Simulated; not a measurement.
Pu+, configuration [Rn] 5f6 7s1.

All-electron calculation, Dirac Kohn-Sham, PBE, spin-unpolarised, spherical densities, point nucleus; open shells are shared between the two j in proportion to 2j + 1. Program: a radial shooting solver on a logarithmic mesh with Libxc functionals.

Energy parts (hartree):
total: -29691.7835
kinetic: 36900.2402
electron-nucleus: -77116.0018
Hartree: 11022.3353
exchange-correlation: -498.3572

Orbitals (lengths in bohr, moments of r in powers of bohr; <r^-3> diverges for s and p1/2; r(max) is where P^2 peaks):
| orbital | occ. | eigenvalue (hartree) | <r^2> | r(max) | <r^-3> | <r^4> |
|---|---|---|---|---|---|---|
| 1s1/2 | 2 | -4487.427 | 0.0002456 | 0.007793 | - | 1.739e-07 |
| 2s1/2 | 2 | -845.0235 | 0.003608 | 0.04692 | - | 0.00002336 |
| 2p1/2 | 2 | -815.1009 | 0.002476 | 0.03330 | - | 0.00001330 |
| 2p3/2 | 4 | -658.3619 | 0.003640 | 0.04251 | 38220 | 0.00002606 |
| 3s1/2 | 2 | -214.8867 | 0.02336 | 0.1326 | - | 0.0008303 |
| 3p1/2 | 2 | -201.3431 | 0.02096 | 0.1226 | - | 0.0007024 |
| 3p3/2 | 4 | -165.0190 | 0.02705 | 0.1409 | 9568 | 0.001146 |
| 3d3/2 | 4 | -143.8722 | 0.02024 | 0.1082 | 1707 | 0.0007213 |
| 3d5/2 | 6 | -136.5983 | 0.02186 | 0.1130 | 1297 | 0.0008287 |
| 4s1/2 | 2 | -55.55566 | 0.1079 | 0.2949 | - | 0.01667 |
| 4p1/2 | 2 | -49.42507 | 0.1074 | 0.2907 | - | 0.01691 |
| 4p3/2 | 4 | -39.85212 | 0.1344 | 0.3258 | 2554 | 0.02630 |
| 4d3/2 | 4 | -30.18144 | 0.1330 | 0.3132 | 429.4 | 0.02726 |
| 4d5/2 | 6 | -28.43457 | 0.1415 | 0.3232 | 317.2 | 0.03075 |
| 4f5/2 | 6 | -15.71228 | 0.1335 | 0.2735 | 79.37 | 0.03159 |
| 4f7/2 | 8 | -15.24856 | 0.1376 | 0.2779 | 74.07 | 0.03349 |
| 5s1/2 | 2 | -12.56103 | 0.4577 | 0.6093 | - | 0.2935 |
| 5p1/2 | 2 | -10.14654 | 0.4954 | 0.6258 | - | 0.3499 |
| 5p3/2 | 4 | -7.82353 | 0.6208 | 0.6980 | 617.0 | 0.5506 |
| 5d3/2 | 4 | -4.30627 | 0.7796 | 0.7503 | 86.43 | 0.9188 |
| 5d5/2 | 6 | -3.96130 | 0.8336 | 0.7738 | 62.84 | 1.053 |
| 6s1/2 | 2 | -2.01957 | 2.254 | 1.296 | - | 7.335 |
| 6p1/2 | 2 | -1.32668 | 2.858 | 1.415 | - | 12.25 |
| 6p3/2 | 4 | -0.96365 | 3.857 | 1.620 | 90.82 | 22.65 |
| 7s1/2 | 1 | -0.32845 | 15.98 | 3.309 | - | 380.0 |
| 5f5/2 | 2.57143 | -0.31546 | 2.445 | 0.9833 | 6.845 | 15.20 |
| 5f7/2 | 3.42857 | -0.27798 | 2.684 | 1.004 | 6.119 | 19.20 |
| 6d3/2 | 0 | -0.26281 | 10.50 | 2.295 | 5.203 | 200.2 |
| 6d5/2 | 0 | -0.24296 | 11.76 | 2.425 | 3.518 | 250.4 |
| 7p1/2 | 0 | -0.21193 | 24.65 | 4.067 | - | 914.6 |
| 7p3/2 | 0 | -0.17869 | 31.69 | 4.686 | 8.752 | 1486 |

The highest occupied level is 5f7/2 at -7.564 eV. Summed over all electrons, <r^2> = 74.32 bohr^2, which gives a Langevin (diamagnetic) susceptibility term of -58.9 x 10^-6 cm^3/mol.

Time and hardware: the run behind this needed 0.2 s of wall time on one thread (processor not recorded).
